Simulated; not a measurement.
One change: `FBSCF` becomes `FC[S][SnH3]`.

PBE0-D4/def2-TZVP geometries, multiplicity 1. Each molecule was computed in one conformer, which needn't be the lowest.

Elements past krypton have def2 core potentials.

| property | `FBSCF` |
| --- | --- |
| HOMO–LUMO gap (B3LYP/def2-TZVPP) / eV | 7.03 |
| size of the dipole moment (PBE/def2-TZVPP) / D | 1.43 |
| HOMO energy (ωB97M-V/def2-TZVPP) / eV | -10.53 |
| LUMO energy (ωB97M-V/def2-TZVPP) / eV | 1.15 |
| HOMO–LUMO gap (PBE/def2-TZVPP) / eV | 5.32 |
| HOMO–LUMO gap (ωB97M-V/def2-TZVPP) / eV | 11.68 |

(1) What does the change do to each property? (Estimate.)

## Answers

(1) The calculation gave: 
| property | `FC[S][SnH3]` | shift |
| --- | --- | --- |
| HOMO–LUMO gap (B3LYP/def2-TZVPP) / eV | 6.16 | -0.87 |
| size of the dipole moment (PBE/def2-TZVPP) / D | 1.37 | -0.06 |
| HOMO energy (ωB97M-V/def2-TZVPP) / eV | -9.45 | 1.08 |
| LUMO energy (ωB97M-V/def2-TZVPP) / eV | 0.98 | -0.17 |
| HOMO–LUMO gap (PBE/def2-TZVPP) / eV | 4.62 | -0.70 |
| HOMO–LUMO gap (ωB97M-V/def2-TZVPP) / eV | 10.43 | -1.25 |

With PBE0 the HOMO rises by 1.09 eV and the LUMO rises by 0.24 eV, so the gap narrows by about 0.85 eV. PBE moves the HOMO by 1.08 eV and ωB97M-V by 1.08 eV. Dipoles are sizes alone; their direction can turn.

B3LYP here is the variant with VWN-RPA as its local correlation; programs differ in this.

Positive LUMOs are unbound, so they and the gaps depend on the basis.

Wall-clock times of runs on species here (8 to 9 atoms): PBE0-D4/def2-TZVPP single point (2 runs), 3.8 to 3.9 s each; PBE0-D4/def2-TZVP vibrational analysis, 2.3 min. They ran on 2 threads of AMD EPYC 7R13 or Arm Neoverse V1. The hosts were shared, so the times are rough. The program was a development build.
